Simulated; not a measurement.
Reaction (substitution at a C–C bond): `NCC([SiH3])S` + `N=CO` → `N=COCN` + `[SiH3]CS`

Program: an electronic-structure code. Geometries: PBE0-D4/def2-TZVP. ΔE: electronic, gas phase. CBS: MP2 limit from def2 TZ/QZ plus the TZ coupled-cluster correction, frozen cores. This one scheme is used for every species. DFT in def2-TZVPP. B3LYP here is the variant with VWN-RPA as its local correlation; programs differ in this. One conformer a species, not always the lowest.

CCSD(T)/CBS gives +12.8 kcal/mol.

(1) Another level gave +10.9 kcal/mol. Which?
A. B3LYP-D4/def2-TZVPP
B. HF/def2-TZVPP
C. PBE0-D4/def2-TZVPP
D. PBE/def2-TZVPP

Largest T1 diagnostic among the species: 0.014.

## Answers

(1) A. B3LYP-D4 10.9, PBE0-D4 12.1, PBE 9.9, HF/def2-TZVPP 8.3 kcal/mol.

From PBE to PBE0 (25 % exact exchange), in def2-TZVPP and without D4, ΔE moves by +0.8 kcal/mol. In def2-TZVPP, CCSD(T) changes the Hartree–Fock value by +4.2 kcal/mol (the triples alone add +0.3 kcal/mol) and MP2 changes it by +5.7 kcal/mol. The D4 term adds +2.5 kcal/mol with B3LYP and +1.4 kcal/mol with PBE0; it sums over pairs of atoms, weighted by their polarisabilities, and B3LYP, whose exchange is more repulsive, gets the larger term.

CCSD(T)/CBS has its own doubt, a few kJ/mol and more with outer-core shells, so smaller differences from it don't rank the levels.

Wall times of runs on species here (6 to 14 atoms): PBE0-D4/def2-TZVPP single point (4 runs), 0.85 to 4.5 s each; PBE0-D4/def2-TZVP vibrational analysis (3 runs), 23 s to 4.2 min each. They ran on 2 to 4 threads of various Arm Neoverse and Intel Xeon processors. The hosts were shared, and the program was a development build.
